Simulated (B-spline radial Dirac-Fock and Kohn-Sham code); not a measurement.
## Cm⁴⁺: non-radiative channels of the M5 vacancy

System: the Cm⁴⁺ ion, configuration [Rn] 5f6.

Input file task.json (cfg lists n, l and occupation; rrms is the nuclear radius in fm):

```json
{"items": [{
  "Z": 96,
  "q": 4,
  "cfg": [[1, 0, 2], [2, 0, 2], [2, 1, 6], [3, 0, 2], [3, 1, 6], [3, 2, 10], [4, 0, 2], [4, 1, 6], [4, 2, 10], [4, 3, 14], [5, 0, 2], [5, 1, 6], [5, 2, 10], [5, 3, 6], [6, 0, 2], [6, 1, 6]],
  "A": 247,
  "rrms": 5.8153,
  "do": ["binding", "quiet", "decay"],
  "holes": ["K", "L1", "L2", "L3", "M1", "M2", "M3", "M4", "M5", "N1", "N2", "N3", "N4", "N5", "N6", "N7"]
}]}
```

Run with: `python xray_run.py task.json out`

Model: a relativistic independent-particle model: LDA orbitals of the hole state, radiative multipoles to third order, Auger rates from the Coulomb interaction with a continuum orbital, Dirac-Fock energies. Program: a B-spline atomic structure program. Kinetic energies are configuration averages from the vacuum level; the two-hole energies are estimated from single-hole states.

```
transition  kinetic energy (eV)  width (meV)  share (%)
   M5-N1N5               1355.9          123        3.1
   M5-N2N5               1536.9          124        3.2
   M5-N3N5               1837.8          176        4.5
   M5-N4N5               2122.9          256        6.5
   M5-N5N5               2177.6          281        7.1
   M5-N4N7               2518.4          157        4.0
   M5-N5N6               2558.6          245        6.2
   M5-N5N7               2575.2          398       10.1
   M5-N6N7               2953.4          707       17.9
   M5-N7N7               2968.6          482       12.2
```

The listed channels hold 75 % of the non-radiative rate. Summed by principal shells, of 3.94 eV in all: MNN 81.4 %, MNO 16.8 %, MOO 1.0 %, MNP 0.8 %.

Values without a named source are computed, but for edge energies of neutral atoms, which are taken from tables.
